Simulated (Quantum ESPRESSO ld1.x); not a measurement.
Values are calculated unless marked as measured or tabulated.
One sound ld1.x (Quantum ESPRESSO 7.5) input for neutral americium gives E = -30391.747 hartree in 34 iterations:

```
 &input
    zed=95.0,
    iswitch=1,
    rel=1,
    dft='BLYP',
    config='[Rn] 5f7 7s2',
    prefix='ld1',
    max_out_wfc=37,
    file_charge='ld1.rho',
 /
```

Changed or added lines, one case at a time, and what came of them:

- rel=4: refused. The program stops in ld1_readin with "wrong rel": rel takes 0, 1 or 2.
- config='[Rn] 5f7 7s2 7p3': not converged. The string holds 98 electrons for Z = 95, so the species has charge -3 and is not the one meant. The extra electrons are not bound, and the cycle does not converge.
- xmin=-14.0: usable despite the warning. The mesh starts very near the nucleus, where rounding noise provokes warnings (final residual 7e-09); the energy differs from the default mesh by -0.003234 hartree, which is rather the error of the default start.
- beta=0.005: not converged. So little new potential is mixed in that the limit of 200 iterations comes first; the energy is off by -0.002113 hartree.
- lsd=1 dft='PW91': silently wrong. The run ends normally, but in this build (ld1.x 7.5) Etot and Exc of a spin-polarised run lack the gradient corrections of exchange and correlation and come out near their LSDA values (nitrogen, PBE: -54.132 hartree against -54.536 from two other codes). The eigenvalues and orbitals are those of the GGA; the energies must not be used.
- config='[Rn] 5f7 7s2 1p1': refused. The program stops in el_config with "main/angular quantum number mismatch": l must be smaller than n.
- beta=0.95: harmless. The Broyden-type mixing copes: 20 iterations against 34, same energy.
